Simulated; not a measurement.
Species: No II. Configuration: [Rn] 5f13 7s1 7p1 (not the ground configuration).

All-electron calculation, scalar-relativistic Kohn-Sham, PBE, spin-unpolarised, spherical densities, point nucleus. Program: a radial shooting solver on a logarithmic mesh with Libxc functionals.

Energy parts (eV):
| part | energy |
|---|---|
| total | -995714.68 |
| kinetic | 1239380.43 |
| electron-nucleus | -2582920.80 |
| Hartree | 363379.37 |
| exchange-correlation | -15553.68 |

Orbitals (lengths in bohr, moments of r in powers of bohr; <r^-3> diverges for s and p1/2):
| orbital | occ. | eigenvalue (eV) | <r^-3> | <1/r> |
|---|---|---|---|---|
| 1s | 2 | -150491.3 | - | 151.4 |
| 2s | 2 | -29331.06 | - | 35.68 |
| 2p | 6 | -23269.42 | 74850 | 27.63 |
| 3s | 2 | -7648.309 | - | 12.96 |
| 3p | 6 | -6006.753 | 18930 | 10.75 |
| 3d | 10 | -4823.255 | 1885 | 9.832 |
| 4s | 2 | -2069.502 | - | 5.674 |
| 4p | 6 | -1536.775 | 5253 | 4.814 |
| 4d | 10 | -1085.675 | 486.2 | 4.337 |
| 4f | 14 | -635.4018 | 112.7 | 3.996 |
| 5s | 2 | -490.2425 | - | 2.636 |
| 5p | 6 | -318.6441 | 1379 | 2.218 |
| 5d | 10 | -162.6259 | 107.9 | 1.867 |
| 6s | 2 | -78.7059 | - | 1.119 |
| 6p | 6 | -39.0642 | 208.6 | 0.8513 |
| 5f | 13 | -20.9687 | 13.79 | 1.315 |
| 7s | 1 | -12.4363 | - | 0.3951 |
| 7p | 1 | -6.8130 | 19.29 | 0.2802 |

The highest occupied level is 7p at -6.813 eV. Summed over all electrons, <r^2> = 80.55 bohr^2, which gives a Langevin (diamagnetic) susceptibility term of -63.8 x 10^-6 cm^3/mol.

Run time: the calculation behind this needed 0.22 s on one thread (processor not recorded).
